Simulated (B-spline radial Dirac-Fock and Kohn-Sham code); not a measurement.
## Magnetic form factor of the 4d shell of Bk⁵²⁺

System: berkelium as Bk⁵²⁺ in the configuration [Kr] 4d9.

Input of the calculation (task.json; shells as n, l, electrons):

```json
{"items": [{
  "Z": 97,
  "q": 52,
  "cfg": [[1, 0, 2], [2, 0, 2], [2, 1, 6], [3, 0, 2], [3, 1, 6], [3, 2, 10], [4, 0, 2], [4, 1, 6], [4, 2, 9]],
  "A": 247,
  "rrms": 5.8153,
  "do": ["scatter"],
  "s": [0.0, 0.05, 0.1, 0.15, 0.2, 0.25, 0.3, 0.35, 0.4, 0.45, 0.5, 0.6, 0.7, 0.8, 0.9, 1.0, 1.1, 1.2, 1.4, 1.6, 1.8, 2.0, 2.5, 3.0, 3.5, 4.0, 5.0, 6.0],
  "pz": [0, 0.1, 0.14, 0.21, 0.3, 0.43, 0.62, 0.9, 1.3, 1.9, 2.7, 3.9, 5.6, 8.1, 12.0, 17.0, 24.0, 35.0, 51.0, 73.0, 110.0],
  "hv_scatter": [5000, 8047.8, 10000, 20000, 30000, 50000, 500000, 1000000]
}]}
```

Launch: `python xray_run.py task.json out`

Model: Dirac-Fock densities. Program: a radial B-spline solver. ⟨j_K⟩ is the integral of the 4d radial density with the spherical Bessel function j_K(4πsr), s = sin θ/λ.

```csv
s (Å⁻¹),⟨j0⟩,⟨j2⟩,⟨j4⟩
0,1.0000,0.0000,0.0000
0.05,0.9982,0.0007,0.0000
0.1,0.9928,0.0029,0.0000
0.15,0.9838,0.0065,0.0000
0.2,0.9713,0.0114,0.0000
0.25,0.9555,0.0176,0.0001
0.3,0.9365,0.0251,0.0002
0.35,0.9144,0.0337,0.0004
0.4,0.8896,0.0432,0.0007
0.45,0.8621,0.0536,0.0011
0.5,0.8322,0.0648,0.0017
0.6,0.7666,0.0888,0.0033
0.7,0.6947,0.1139,0.0059
0.8,0.6191,0.1390,0.0095
0.9,0.5419,0.1629,0.0142
1,0.4654,0.1845,0.0202
1.1,0.3914,0.2030,0.0274
1.2,0.3217,0.2177,0.0357
1.4,0.2001,0.2343,0.0547
1.6,0.1071,0.2331,0.0754
```

Radial moments of the shell: ⟨r²⟩ = 0.09853, ⟨r⁴⟩ = 0.01421, ⟨r⁶⟩ = 0.002696 in powers of bohr.
